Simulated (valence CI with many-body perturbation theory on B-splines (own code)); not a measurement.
## E1 line list for Sg XCII

Level of theory: relativistic CI+MBPT: five valence electrons over a frozen Dirac-Fock core [Ne], a basis of 11 s, 11 p, 10 d, 8 f, 5 g, 2 h functions for each j, with the one-electron correlation potential Σ1 (screened to all orders), the two-electron term Σ2, the three-electron term Σ3, Breit, model QED; selected single and double excitations, second order for the rest, scaled by the run's own slope (own B-spline code, finite nucleus).

No measured spectrum was set against this ion. As an estimate, large intervals hold to a few tenths of a per cent, small ones and those within an open d or f shell to about a per cent. Among the levels kept, up to 3800 cm⁻¹ of a level comes from second order outside the variational space, and about a tenth of that is noise between levels of different J, which matters for small intervals.

Lines 1 to 50 of 573 in falling wavelength, among levels below 5739.7 eV, chosen from the strongest by gf and those to the six lowest levels. Wavelengths and rates use the calculated energies. Electric multipoles are in the length gauge, E1 and E2 with the static RPA response of the core. Weak lines are less certain than strong ones. Lines between different terms over intervals too small for the method are left out, as are lines whose strength nearly cancels. The highest levels of a list are the least certain.

Levels are named by their leading jj configuration (3d3/2^4 stands for four electrons in 3d with j = 3/2), which in mixed levels can hold well under half, so a name can repeat and another be missing. Letters in brackets count levels of one name in rising energy.

```
λ vac (Å)                               Upper                               Lower   A (s⁻¹)  S (a.u.) with core polarisation  S without
    91.59          (3s^2 3p1/2^2 4p1/2) J=1/2             (3s^2 3p1/2^2 4s) J=1/2  3.57e+10                         2.71e-02   2.71e-02
    47.71      (3s 3p1/2^2 3d3/2 3d5/2) J=9/2  (3s^2 3p1/2 3d3/2 3d5/2) J=7/2 [b]  2.57e+10                         1.38e-02   1.40e-02
    44.69      (3s 3p1/2 3p3/2^2 3d3/2) J=9/2          (3s^2 3p3/2^2 3d3/2) J=7/2  3.37e+10                         1.48e-02   1.50e-02
    43.44  (3s 3p1/2 3p3/2 3d3/2^2) J=7/2 [b]          (3s^2 3p3/2 3d3/2^2) J=7/2  3.28e+10                         1.06e-02   1.08e-02
    41.32      (3s 3p1/2^2 3p3/2 3d5/2) J=9/2      (3s^2 3p1/2 3p3/2 3d5/2) J=9/2  3.13e+10                         1.09e-02   1.10e-02
    40.94     (3s 3p1/2 3p3/2^2 3d5/2) J=11/2          (3s^2 3p3/2^2 3d5/2) J=9/2  5.45e+10                         2.21e-02   2.24e-02
    40.90          (3s 3p1/2^2 3p3/2^2) J=5/2          (3s^2 3p1/2 3p3/2^2) J=5/2  2.56e+10                         5.19e-03   5.26e-03
    40.34  (3s 3p1/2 3p3/2^2 3d5/2) J=9/2 [b]          (3s^2 3p3/2^2 3d5/2) J=7/2  5.48e+10                         1.78e-02   1.80e-02
    40.33  (3s^2 3p1/2 3p3/2 3d3/2) J=3/2 [a]          (3s^2 3p1/2 3p3/2^2) J=1/2  6.02e+08                         7.80e-05   7.88e-05
    39.95  (3s 3p1/2 3p3/2^2 3d5/2) J=7/2 [e]      (3s^2 3p3/2^2 3d5/2) J=5/2 [b]  4.83e+10                         1.22e-02   1.23e-02
    39.71          (3s 3p1/2^2 3d5/2^2) J=9/2          (3s^2 3p1/2 3d5/2^2) J=9/2  4.65e+10                         1.44e-02   1.45e-02
    39.66            (3s 3p1/2 3p3/2^3) J=5/2                (3s^2 3p3/2^3) J=3/2  5.35e+10                         9.88e-03   1.00e-02
    39.28       (3p1/2^2 3p3/2^2 3d3/2) J=7/2  (3s 3p1/2 3p3/2^2 3d3/2) J=7/2 [c]  4.08e+10                         9.75e-03   9.87e-03
    38.98      (3s 3p1/2^2 3p3/2 3d5/2) J=9/2  (3s^2 3p1/2 3p3/2 3d5/2) J=7/2 [a]  6.74e+10                         1.97e-02   1.99e-02
    38.89          (3s 3p1/2^2 3d5/2^2) J=9/2          (3s^2 3p1/2 3d5/2^2) J=7/2  8.64e+10                         2.51e-02   2.54e-02
    38.87          (3s 3p1/2^2 3p3/2^2) J=5/2          (3s^2 3p1/2 3p3/2^2) J=3/2  4.82e+10                         8.39e-03   8.49e-03
    38.71  (3s^2 3p1/2 3p3/2 3d3/2) J=1/2 [a]          (3s^2 3p1/2 3p3/2^2) J=1/2  3.08e+10                         1.76e-03   1.78e-03
    38.58          (3s 3p1/2^2 3d5/2^2) J=5/2          (3s^2 3p1/2 3d5/2^2) J=5/2  6.25e+10                         1.06e-02   1.07e-02
    38.39      (3s 3p1/2^2 3p3/2 3d3/2) J=7/2      (3s^2 3p1/2 3p3/2 3d3/2) J=7/2  4.61e+10                         1.03e-02   1.04e-02
    38.18  (3s 3p1/2^2 3d3/2 3d5/2) J=7/2 [a]  (3s^2 3p1/2 3d3/2 3d5/2) J=7/2 [a]  5.85e+10                         1.28e-02   1.30e-02
    38.14          (3s 3p1/2^2 3d5/2^2) J=5/2          (3s^2 3p1/2 3d5/2^2) J=3/2  7.50e+10                         1.23e-02   1.25e-02
    38.13      (3s 3p1/2^2 3p3/2 3d5/2) J=5/2  (3s^2 3p1/2 3p3/2 3d5/2) J=3/2 [a]  6.37e+10                         1.05e-02   1.06e-02
    37.96  (3s 3p1/2^2 3d3/2 3d5/2) J=7/2 [a]  (3s^2 3p1/2 3d3/2 3d5/2) J=5/2 [a]  5.79e+10                         1.25e-02   1.26e-02
    37.74  (3s^2 3p1/2 3p3/2 3d3/2) J=1/2 [b]          (3s^2 3p1/2 3p3/2^2) J=1/2  7.51e+10                         3.98e-03   4.03e-03
    37.57  (3s 3p1/2 3p3/2^2 3d3/2) J=7/2 [c]          (3s^2 3p3/2^2 3d3/2) J=7/2  6.45e+10                         1.35e-02   1.37e-02
    37.50  (3s^2 3p1/2 3p3/2 3d3/2) J=3/2 [b]          (3s^2 3p1/2 3p3/2^2) J=1/2  7.89e+09                         8.22e-04   8.29e-04
    37.32      (3s 3p1/2^2 3d3/2 3d5/2) J=9/2      (3s^2 3p1/2 3d3/2 3d5/2) J=9/2  5.94e+10                         1.52e-02   1.54e-02
    37.22  (3s^2 3p1/2 3p3/2 3d3/2) J=3/2 [a]          (3s^2 3p1/2 3p3/2^2) J=5/2  3.43e+10                         3.49e-03   3.54e-03
    36.72          (3s 3p1/2^2 3d3/2^2) J=3/2          (3s^2 3p1/2 3d3/2^2) J=5/2  1.18e+11                         1.15e-02   1.17e-02
    36.41  (3s 3p1/2 3p3/2^2 3d5/2) J=7/2 [b]          (3s^2 3p3/2^2 3d5/2) J=7/2  5.11e+10                         9.74e-03   9.86e-03
    36.28          (3s 3p1/2^2 3d5/2^2) J=3/2          (3s^2 3p1/2 3d5/2^2) J=5/2  1.16e+11                         1.10e-02   1.11e-02
    36.04  (3s^2 3p1/2 3p3/2 3d3/2) J=5/2 [a]          (3s^2 3p1/2 3p3/2^2) J=5/2  2.48e+10                         3.44e-03   3.47e-03
    35.77          (3s^2 3p1/2 3d3/2^2) J=5/2      (3s^2 3p1/2 3p3/2 3d3/2) J=7/2  8.58e+10                         1.16e-02   1.18e-02
    35.75  (3s 3p1/2^2 3d3/2 3d5/2) J=7/2 [b]      (3s^2 3p1/2 3d3/2 3d5/2) J=9/2  1.05e+11                         1.90e-02   1.92e-02
    35.70  (3s^2 3p1/2 3d3/2 3d5/2) J=5/2 [b]  (3s^2 3p1/2 3p3/2 3d5/2) J=7/2 [b]  9.26e+10                         1.25e-02   1.26e-02
    35.67          (3s 3p1/2^2 3d5/2^2) J=7/2          (3s^2 3p1/2 3d5/2^2) J=9/2  1.14e+11                         2.04e-02   2.06e-02
    35.55  (3s 3p1/2 3p3/2^2 3d5/2) J=9/2 [c]          (3s^2 3p3/2^2 3d5/2) J=9/2  6.75e+10                         1.50e-02   1.51e-02
    35.54  (3s^2 3p1/2 3p3/2 3d3/2) J=3/2 [a]          (3s^2 3p1/2 3p3/2^2) J=3/2  4.19e+10                         3.72e-03   3.76e-03
    35.38  (3s 3p1/2 3p3/2^2 3d3/2) J=3/2 [b]            (3s 3p1/2 3p3/2^3) J=5/2  9.02e+10                         7.89e-03   7.98e-03
    35.22  (3s 3p1/2 3p3/2^2 3d5/2) J=7/2 [c]          (3s^2 3p3/2^2 3d5/2) J=9/2  7.07e+10                         1.22e-02   1.23e-02
    35.03       (3p1/2^2 3p3/2^2 3d3/2) J=5/2  (3s 3p1/2 3p3/2^2 3d3/2) J=7/2 [b]  7.62e+10                         9.70e-03   9.82e-03
    34.80  (3s^2 3p1/2 3p3/2 3d3/2) J=3/2 [b]          (3s^2 3p1/2 3p3/2^2) J=5/2  9.14e+10                         7.60e-03   7.68e-03
    34.62  (3s 3p1/2 3p3/2^2 3d5/2) J=5/2 [c]          (3s^2 3p3/2^2 3d5/2) J=7/2  6.73e+10                         8.27e-03   8.36e-03
    34.55  (3s 3p1/2^2 3p3/2 3d5/2) J=7/2 [b]      (3s^2 3p1/2 3p3/2 3d5/2) J=9/2  9.69e+10                         1.58e-02   1.60e-02
    34.54  (3s 3p1/2 3p3/2^2 3d3/2) J=5/2 [e]          (3s^2 3p3/2^2 3d3/2) J=7/2  9.29e+10                         1.13e-02   1.15e-02
    34.46  (3s^2 3p1/2 3p3/2 3d3/2) J=5/2 [a]          (3s^2 3p1/2 3p3/2^2) J=3/2  2.13e+09                         2.59e-04   2.62e-04
    34.34      (3s^2 3p1/2 3p3/2 3d3/2) J=7/2          (3s^2 3p1/2 3p3/2^2) J=5/2  6.89e+09                         1.10e-03   1.11e-03
    34.27  (3s^2 3p1/2 3p3/2 3d3/2) J=1/2 [a]          (3s^2 3p1/2 3p3/2^2) J=3/2  1.08e+09                         4.31e-05   4.35e-05
    34.09  (3s 3p1/2 3p3/2 3d3/2^2) J=5/2 [e]          (3s^2 3p3/2 3d3/2^2) J=7/2  8.28e+10                         9.71e-03   9.83e-03
    33.71          (3s^2 3p1/2^2 3d3/2) J=3/2          (3s^2 3p1/2^2 3p3/2) J=3/2  3.01e+10                         2.28e-03   2.30e-03
```

Run time: the run behind this took 2.5 min on one thread of Arm Neoverse V2. The host was shared, so the time is rough.
